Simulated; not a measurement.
Species: CH₂N, charge 0, multiplicity 2. SMILES: C=[N]
Geometry: optimised at B3LYP-D3(BJ)/def2-TZVP.

Property: vertical electron affinity (to the singlet state of charge -1; a negative value means that the extra electron is unbound and the number depends on the basis; each state is the SCF solution reached for its spin; the UHF <S^2> is 0.93 for the doublet (pure: 0.75)), in eV. Valence correlation only, unless marked. Open shells are spin-unrestricted. Spin-orbit coupling is left out. No relativistic terms. Anions need diffuse functions: aug- sets have them; def2-D sets add few. CBS marks a two-point X^-3 extrapolation of the correlation energy; Hartree-Fock from the larger set.

| level | program | vertical electron affinity (eV) |
|---|---|---|
| B3LYP/def2-TZVPD | unnamed code | 0.31 |
| CAM-B3LYP/def2-TZVPD | unnamed code | 0.26 |
| wB97M-V/def2-TZVPD | unnamed code | 0.26 |
| wB97X-V/def2-TZVPD | unnamed code | [?] |
| SCS-MP2/def2-SVPD | unnamed code | [?] |
| SCS-MP2/def2-QZVPPD | unnamed code | 0.71 |
| CCSD/def2-SVPD | unnamed code | -0.17 |
| CCSD/aug-cc-pVTZ | unnamed code | 0.16 |
| CCSD(T)/CBS(def2-TZVPPD,def2-QZVPPD) | unnamed code | [?] |

Some entries are withheld; supply them.


- wB97X-V/def2-TZVPD, vertical electron affinity (eV): 0.19
- SCS-MP2/def2-SVPD, vertical electron affinity (eV): 0.29
- CCSD(T)/CBS(def2-TZVPPD,def2-QZVPPD), vertical electron affinity (eV): 0.33
